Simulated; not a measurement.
# Insertion of a divalent centre (a silylene, a carbene or their kin)

Start structure (SiH2Cl2O, singlet), relaxed at PBE0-D4/def2-TZVP:

Si1  (0.191, -1.305, 0.030)
Cl2  (1.475, -0.402, -1.429)
Cl3  (-1.724, -0.856, -0.822)
H4  (-0.780, 0.894, 0.767)
O5  (0.106, 0.560, 0.975)
H6  (0.732, 1.109, 0.478)
(Å)

The step: SiCl₂ + H₂O → SiH₂Cl₂O ([OH][SiH]([Cl])[Cl]); bonds formed: Si1–H4; dative contacts that become bonds: Si1–O5; bonds broken: H4–O5. Computed with an electronic-structure code (basis: def2-TZVPP and def2-QZVPP); correlated methods freeze the cores. Extrapolation: Hartree–Fock as exp(−7.88 √X), correlation as X^−2.97. Energies below are by CCSD(T) at an estimated basis limit (MP2 extrapolated from triple and quadruple zeta, plus CCSD(T) − MP2 in triple zeta).

**Question.** What are the electronic barrier and the energy of the step, from the start structure to the end structure? (Judge from chemistry; the value comes from the calculation.)

**Answer.** The calculation gives: Barrier 1.389 eV; step energy -2.128 eV (downhill); reverse barrier, their difference, 3.517 eV. Barrier and step energy count from the start structure, the reverse barrier from the end structure.

The saddle point: One imaginary mode of 1525i cm⁻¹.
| pair | start (Å) | saddle (Å) | end (Å) |
| --- | --- | --- | --- |
| Si1–H4 | 2.51 | 1.63 | 1.47 |
| Si1–O5 | 2.09 | 1.83 | 1.62 |
| H4–O5 | 0.97 | 1.28 | 2.49 |

Zero-point energy (harmonic, PBE0-D4): ZPE is 0.763 eV at the start and 0.620 eV at the saddle, so the barrier goes from 1.389 to 1.247 eV.

First-order rate constant out of the start structure at 498 K by transition-state theory, with harmonic vibrational free energies alone and no tunnelling: ΔA‡ = 1.312 eV, so k = (kB T/h) exp(−ΔA‡/kB T) ≈ 10^0 s⁻¹ (an order of magnitude at best: rotation, the number of equivalent paths and anharmonicity are left out).

T1 diagnostic: at most 0.014. The restricted Hartree–Fock reference is unstable towards an unrestricted one at one or more of these structures.

Losses and insertions of silylenes and their heavier kin drive the gas-phase chemistry of silicon and germanium vapour deposition.

Labels in which every atom is bracketed show which atoms are joined, not bond orders.

For scale, one of the runs: CCSD(T)/def2-TZVPP, 185 basis functions, launched by `dft run in.yaml --threads 2 --pin off --events-out ev --progress --plain --max-ram 4352MiB`. Hardware: 2 CPU threads of an Arm Neoverse V2, shared host. Wall time 41 s; peak host memory 1.7 GiB.
